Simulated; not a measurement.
Reactions of Cl₂GeH₂O₂, SMILES `[OH][Ge]([OH])([Cl])[Cl]`.

Computed with an electronic-structure code on PBE0-D4/def2-TZVP structures; ΔE is electronic, products minus reactants. CBS: MP2 limit from def2 TZ/QZ plus the TZ coupled-cluster correction, frozen cores. This one scheme is used for every species, atoms too. Functionals use def2-TZVPP. Open shells (•) are unrestricted, without spin–orbit coupling. Spin–orbit coupling would lower the free atoms: a little for Cl. Elements past krypton have def2 core potentials. For Ge, In outer-core shells are correlated without core-valence functions, so the limit isn't a true one: a few kJ/mol of doubt a bond, and 10 to 20 or more in all where bonds break to atoms. Scalar relativity is left out up to krypton. One conformer a species, not always the lowest.

```csv
reaction,ωB97M-V (kJ/mol),PBE-D4 (kJ/mol),CCSD(T)/CBS(def2) (kJ/mol)
`[OH][Ge]([OH])([Cl])[Cl]` + `[F][GeH]([F])[F]` → `[OH][Ge]([F])([Cl])[Cl]` + `[OH][GeH]([F])[F]`,-3,-2,-2
`[OH][Ge]([OH])([Cl])[Cl]` + H–F → `[OH][Ge]([OH])([F])[Cl]` + HCl,4,10,8
`[OH][Ge]([OH])([Cl])[Cl]` + H₂O → `[OH][Ge]([OH])([OH])[Cl]` + HCl,29,33,29
`[OH][Ge]([OH])([Cl])[Cl]` → Cl₂ + `[OH][Ge][OH]`,357,335,362
`[OH][Ge]([OH])([Cl])[Cl]` → `[OH][Ge]([Cl])[Cl]`• + `[OH]`•,438,424,458
`[OH][Ge]([OH])([Cl])[Cl]` + CH₄ → `[CH3][Ge]([OH])([OH])[Cl]` + HCl,68,68,63
`[OH][Ge]([OH])([Cl])[Cl]` + H₂ → `[OH][GeH]([OH])[Cl]` + HCl,49,50,48
`[OH][Ge]([OH])([Cl])[Cl]` + HCl → `[OH][Ge]([Cl])([Cl])[Cl]` + H₂O,-28,-32,-28
`[OH][Ge]([OH])([Cl])[Cl]` → Cl• + `[OH][Ge]([OH])[Cl]`•,408,394,419
`[OH][Ge]([OH])([Cl])[Cl]` + `C[O][InH2]` → `C[O][Ge]([OH])([Cl])[Cl]` + `[OH][InH2]`,-8,-6,-9
```

Largest T1 diagnostic: 0.017, for `[OH][InH2]`.

Wall-clock times of runs on species here (2 to 10 atoms): PBE-D4/def2-TZVPP single point (22 runs), 0.1 to 7 s each on 2 to 4 threads, plus one NVIDIA H100 GPU for one of the runs; PBE0-D4/def2-TZVP vibrational analysis (18 runs), 0.15 s to 3.1 min each on 2 to 4 threads. They ran on various AMD EPYC and Arm Neoverse processors (where recorded). Some hosts and some GPUs were shared, and the program was a development build.
